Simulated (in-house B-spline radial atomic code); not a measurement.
Orbital energies and mean radii along the 34-electron series, configuration [Ar] 3d10 4s2 4p4. The effective charge is n√(-2ε), a non-relativistic measure. Computed with an all-electron radial atomic-structure program (B-spline basis): Dirac-Hartree-Fock, average of the configuration, finite nuclei.

```csv
ion,Z,energy of 4p1/2 (Eh),mean radius of 4p1/2 (bohr),energy of 4s1/2 (Eh),mean radius of 4s1/2 (bohr),effective charge of 4p1/2
Th56+,90,-139.75,0.2942,-145.34,0.29927,66.873
Pa57+,91,-144.61,0.28918,-150.32,0.2943,68.026
U58+,92,-149.57,0.28428,-155.4,0.28946,69.183
Np59+,93,-154.64,0.2795,-160.59,0.28473,70.346
Pu60+,94,-159.82,0.27483,-165.89,0.28012,71.513
Am61+,95,-165.1,0.27027,-171.29,0.27561,72.686
Cm62+,96,-170.5,0.26582,-176.82,0.27119,73.864
Bk63+,97,-176.01,0.26146,-182.45,0.26687,75.049
Cf64+,98,-181.64,0.2572,-188.21,0.26265,76.239
Es65+,99,-187.38,0.25303,-194.08,0.25852,77.436
Fm66+,100,-193.25,0.24895,-200.07,0.25447,78.639
Md67+,101,-199.24,0.24495,-206.19,0.25051,79.849
```

(1) How does the screening of 4p1/2 change?

Answers

(1) Z less the effective charge goes from 23.13 at Z = 90 to 21.15 at Z = 101; as the effective charge is taken from the energy by the non-relativistic formula, relativistic binding enters this too.

Cost: 12 timed runs behind this took 0.43 to 0.99 s of wall time each (median 0.64 s), on one thread (processor not recorded).
